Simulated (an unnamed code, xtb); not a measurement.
C2H5BGa: 3 structures ranked

3 gas-phase structures of C2H5BGa, found in a search over its isomers (lower ones may exist). Each was relaxed with GFN2-xTB:

A. a doublet given by its coordinates
B. `B1[CH2][Ga][CH2]1`, a doublet
C. a doublet given by its coordinates

C (Å):

```xyz
9

C     0.1486   -1.5016    0.0529
C     2.0115    0.5859   -0.1859
B     0.8178   -0.0733    0.2478
Ga    0.0833    1.7812    1.2532
H    -0.8565   -1.4351   -0.3706
H     0.7384   -2.1217   -0.6227
H     0.0600   -2.0502    0.9929
H     2.7852    0.1408   -0.8046
H     2.2887    1.6191    0.0885
```

Close contacts (Å): C1–B3 1.59, C2–B3 1.43, B3–Ga4 2.23, C1–H5 1.09, C1–H6 1.09, C1–H7 1.09, C2–H8 1.09, C2–H9 1.10.

A (Å):

```xyz
9

C     0.5611    1.6947   -0.4987
C    -0.5540    0.8580   -0.2231
B    -0.5617   -0.6366   -0.4246
Ga    1.3664    0.5270    1.3621
H    -1.5074   -1.2879   -0.1688
H    -1.4106    1.3684    0.2174
H     0.4193   -1.1657   -0.8466
H     0.4363    2.7742   -0.4845
H     1.2763    1.3418   -1.2410
```

Close contacts (Å): C1–C2 1.42, C1–Ga4 2.34, C2–B3 1.51, C2–Ga4 2.51, C1–H8 1.09, C1–H9 1.09, C2–H6 1.09, B3–H5 1.18, B3–H7 1.19.

Which do you expect lowest at r2SCAN-D4/def2-SVP//GFN2-xTB, and how would the others follow?

Calculated order at r2SCAN-D4/def2-SVP//GFN2-xTB: C (0.0), A (0.1), B (1.9) kcal/mol. Less than 1 kcal/mol parts C and A, so the order within that pair means little.

Energies above the lowest of each column, in kcal/mol:

```
structure  GFN2-xTB  HF/STO-3G  r2SCAN-D4/def2-SVP//GFN2-xTB
        C      29.8       26.5                           0.0
        A       0.0       31.4                           0.1
        B      20.9        0.0                           1.9
```

r2SCAN-D4/def2-SVP//GFN2-xTB puts C lowest, with A within 1 kcal/mol; HF/STO-3G picks B. No reliable frequencies are at hand for these structures. Open shells are spin-unrestricted, some with notable spin contamination.

Programs: unnamed code, xtb 6.7.1.

Wall-clock times with 9 atoms in the input: unnamed code (18 runs), 2.2 s to 2.2 min each. They ran on 2 threads of Arm Neoverse V2. Each time covers all that its run computed. The hosts were shared, so the times are rough. The unnamed code was a development build.
